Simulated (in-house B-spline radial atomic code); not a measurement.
## Th²⁺: [Kr] 4d10 4f14 5s2 (5p1/2)2 (5p3/2)3 5d10 6s2 6p6 6d1 7s2 (with a hole in an inner shell)

Method: Dirac-Hartree-Fock, average of the jj configuration, Fermi nucleus of rms radius 5.7848 fm. Calculated with an all-electron radial atomic-structure program (B-spline basis).

Screening seen three ways: the hydrogenic charge with the same mean radius, Z_r = [3n² - l(l+1)]/(2<r>), the one with the same energy, Z_e = n√(-2ε), and Slater's rules. Values are occupation-weighted means over j. An effective charge above Z reflects the relativistic contraction of the inner shells.

```csv
shell,electrons,ε (eV),<r> (bohr),Z_r,Z_e,Slater
1s,2,-110470,0.0141,106.35,90.11,89.70
2s,2,-20673,0.05845,102.66,77.96,85.85
2p,6,-17601,0.05414,92.36,71.94,85.85
3s,2,-5285.4,0.1519,88.86,59.13,78.75
3p,6,-4401.8,0.1549,80.68,53.96,78.75
3d,10,-3479.4,0.1423,73.78,47.97,68.85
4s,2,-1395.8,0.3313,72.45,40.51,62.25
4p,6,-1098.1,0.3535,65.06,35.94,62.25
4d,10,-750.24,0.3693,56.86,29.70,50.85
4f,14,-392.67,0.3695,48.72,21.49,39.45
5s,2,-340.27,0.6983,53.70,25.00,32.70
5p,5,-250.01,0.776,47.03,21.43,32.70
5d,10,-128.73,0.9181,37.58,15.38,19.85
6s,2,-77.309,1.509,35.79,14.30,13.10
6p,6,-49.279,1.78,29.77,11.42,13.10
6d,1,-22.212,2.518,20.25,7.67,5.00
7s,2,-18.971,3.466,21.21,8.27,5.00
```

The least bound orbital is 7s1/2 at -18.97 eV, and it is also the most diffuse (<r> = 3.466 bohr). The part-filled 5p shell lies below the filled 7s shell in orbital energy.

For the 1s electron the small component carries 12.1 % of the norm, the zero-frequency Breit interaction raises the level by 473.1 eV, self-energy by 320.4 eV, and vacuum polarisation lowers it by 77.33 eV.

Run time: the calculation behind this took 2.1 s on one thread (processor not recorded).
